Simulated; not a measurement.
Zr IV, 37 electrons, occupied as [Ar] 3d10 4s1.75 4p6 4d1 4f0.25 (fractional occupations, a model configuration). All-electron calculation, scalar-relativistic Kohn-Sham, PBE, spin-polarised, spherical densities, point nucleus; open shells are filled with parallel spins first (spin-orbit coupling, left out, can overturn this in heavy ions). Program: a radial shooting solver on a logarithmic mesh with Libxc functionals.

Normalised radial functions P(r) = r R(r), r in bohr:

| r | 4p down |
|---|---|
| 0.001952 | 0.0013 |
| 0.002624 | 0.0023 |
| 0.003528 | 0.0039 |
| 0.004743 | 0.0066 |
| 0.006377 | 0.0113 |
| 0.008573 | 0.0190 |
| 0.01153 | 0.0317 |
| 0.0155 | 0.0519 |
| 0.02083 | 0.0829 |
| 0.02801 | 0.1275 |
| 0.03766 | 0.1864 |
| 0.05063 | 0.2534 |
| 0.06753 | 0.3082 |
| 0.0908 | 0.3186 |
| 0.1221 | 0.2358 |
| 0.1641 | 0.0309 |
| 0.2207 | -0.2554 |
| 0.2967 | -0.4805 |
| 0.3989 | -0.4529 |
| 0.5363 | -0.0868 |
| 0.721 | 0.4704 |
| 0.9694 | 0.9018 |
| 1.303 | 0.9575 |
| 1.752 | 0.6697 |
| 2.337 | 0.3190 |
| 3.142 | 0.0930 |
| 4.224 | 0.0146 |
| 5.68 | 0.0010 |
| 7.636 | 0.0000 |
| 10.27 | 0.0000 |
| 13.8 | 0.0000 |

4p down: eigenvalue -60.652 eV, 2 radial nodes at r = 0.170, 0.563 bohr, <r> = 1.33 bohr, 90 % of the charge inside 1.96 bohr.

Cost: the calculation behind this needed 0.21 s of wall time on one thread (processor not recorded).
